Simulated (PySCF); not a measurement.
`C[SiH2]O[SiH2]C` (C2H10OSi2): bond dissociation enthalpies at several levels

Coordinates in Å; atoms count from 1 in this order:
```
C    -1.8622   -0.9912   -0.0916
Si   -1.6655    0.8574    0.1217
O    -0.0694    1.2888    0.1670
Si    1.5625    1.0383    0.0666
C     1.9586   -0.7840   -0.0893
H    -2.9312   -1.2581   -0.1040
H    -1.3848   -1.5411    0.7342
H    -1.4163   -1.3343   -1.0381
H    -2.3104    1.2935    1.3971
H    -2.3257    1.5712   -1.0134
H     2.2022    1.5975    1.2956
H     2.0921    1.7747   -1.1216
H     1.5814   -1.3484    0.7776
H     3.0494   -0.9308   -0.1413
H     1.5146   -1.2138   -1.0005
```

All levels share the PBE0-D3(BJ)/def2-SVP structures and the GFN2-xTB thermal terms; only the single-point energies (PySCF) change. Values are bond dissociation enthalpies (298 K, kJ/mol).

At M06/6-31+G* (grid 4, diis space 4):
| quantity | value |
| --- | --- |
| C1–Si2 | 378 |
| Si2–H | 394 |
| C1–H | 415 |
| Si2–O3 | 533 |

Task: What does M06-2X/def2-TZVP give?

Result: C1–Si2: 383 (change 5); Si2–H: 384 (change -10); C1–H: 418 (change 3); Si2–O3: 550 (change 17).

Time and hardware: of two timed runs behind this (inputs of 15 atoms), the shorter needed 3.7 min of wall time and the longer 15 min, on one thread of AMD EPYC 7R43. The hosts were shared with other jobs.
